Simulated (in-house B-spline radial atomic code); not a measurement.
**Two electrons outside the [Xe] 4f14 5d10 6s2 core: Rn4+**

Computed with an all-electron radial atomic-structure program (B-spline basis): configuration interaction (CI) of the two valence electrons in the field of the frozen Dirac-Fock core, alone and with many-body perturbation theory for the core (screened one- and two-electron correlation potentials), Breit and QED terms; no-pair Dirac Hamiltonian, finite nucleus. Labels give the configuration (outer n counted up each series) and the leading LS term, or the jj pair where no LS term holds 70 %.

The outer s² shell of this core is soft: its mixing with p² is only treated to second order, so levels can be several per cent off.

Command:
```bash
python run_mb.py task.json out
```
Settings (nuclear radius in fm, box in bohr, cutoff in hartree):
```
basis_form          3
Z                   86
core_configuration  [Xe] 4f14 5d10 6s2
rms_radius          5.6915
mass_number         222
speed_of_light      137.036
box_radius          15.0
lmax                6
intervals           63
virtual_cutoff      14792.0
```

Time taken, with all properties: 2.5 min on 1 thread of Intel(R) Xeon(R) Platinum 8375C CPU @ 2.90GHz, with other jobs on the host.

Excitation energies (cm⁻¹):

| level | purity of the LS term | CI alone | CI + MBPT + Breit + QED | Landé g of the LS mixture |
| --- | --- | --- | --- | --- |
| 6p2 3P0 | 0.779 | 0 | 0 | - |
| 6p2 3P1 | 0.987 | ? | ? | ? |
| 6p2 (1/2,3/2)2 | 0.563 (1D) | 39697 | 39861 | 1.21 |
| 6p2 (3/2,3/2)2 | 0.574 (3P) | ? | ? | ? |

Question: Where does 6p2 3P1 lie?

Answer: 33739 cm⁻¹ in CI alone and 34685 cm⁻¹ with all corrections; g = 1.50.

Question: Where does 6p2 (3/2,3/2)2 lie?

Answer: 78665 cm⁻¹ in CI alone and 79711 cm⁻¹ with all corrections; g = 1.29.

Question: What is the first ionisation energy?

Answer: 53.572 eV to the 6p1/2 state of the next ion (52.12 eV from CI alone). NIST lists 52.9 ± 1.9 eV (tabulated theory).
